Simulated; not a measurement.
Values are calculated unless marked as measured or tabulated.
Bk53+, configuration [Kr] 4d8 (the NIST ground configuration).

Code: a radial shooting solver on a logarithmic mesh with Libxc functionals. Model: Dirac Kohn-Sham, relativistic LDA (MacDonald-Vosko exchange, VWN5 correlation), spin-unpolarised, spherical densities, finite nucleus; open shells fill j = l - 1/2 first; Fermi nuclear charge, rms radius 5.82 fm (estimated from 0.836 A^(1/3) + 0.57 fm).

Energy parts (Ry):
part                        energy
total                  -60146.3233
kinetic                 76430.7722
electron-nucleus      -148233.5797
Hartree                 12289.1428
exchange-correlation     -632.6586

Orbitals (lengths in bohr, moments of r in powers of bohr; <r^-3> diverges for s and p1/2; r(90%) holds 90 % of the orbital's charge):
orbital,occ.,eigenvalue (Ry),<r>,r(90%),<r^-3>,small-component weight
1s1/2,2,-9801.374,0.01267,0.0236,-,1.43e-01
2s1/2,2,-2031.732,0.05229,0.0831,-,3.41e-02
2p1/2,2,-1972.353,0.04200,0.0716,-,3.43e-02
2p3/2,4,-1611.192,0.05286,0.0860,42440,2.84e-02
3s1/2,2,-666.5659,0.1353,0.200,-,1.20e-02
3p1/2,2,-639.5343,0.1266,0.192,-,1.20e-02
3p3/2,4,-553.3423,0.1452,0.217,11060,1.03e-02
3d3/2,4,-511.3274,0.1247,0.193,1977,1.01e-02
3d5/2,6,-494.1938,0.1301,0.200,1479,9.72e-03
4s1/2,2,-299.1954,0.2759,0.392,-,5.16e-03
4p1/2,2,-286.9556,0.2710,0.390,-,5.09e-03
4p3/2,4,-259.1741,0.2998,0.429,3700,4.50e-03
4d3/2,4,-240.3797,0.2870,0.419,660.1,4.33e-03
4d5/2,4,-234.8745,0.2947,0.429,484.6,4.20e-03

The highest occupied level is 4d5/2 at -3195.6 eV. Summed over all electrons, <r^2> = 1.916 bohr^2, which gives a Langevin (diamagnetic) susceptibility term of -1.52 x 10^-6 cm^3/mol. The electron density at the nucleus is 9.267e+06 e/bohr^3. For comparison, the ionisation energy in NIST's Atomic Spectra Database is 3232 eV (theoretical). In exact Kohn-Sham theory the highest level is minus the ionisation energy, but local and semilocal functionals leave it too shallow, through self-interaction and a potential that decays too fast; potentials with the right tail come closer. The density falls to 0.001 e/bohr^3 at r = 0.83 bohr.

Beside tabulated values, note that spin-unpolarised runs miss the spin-polarisation part of the exchange energy of open shells.

Timing: the calculation behind this took 0.09 s on one thread (processor not recorded).
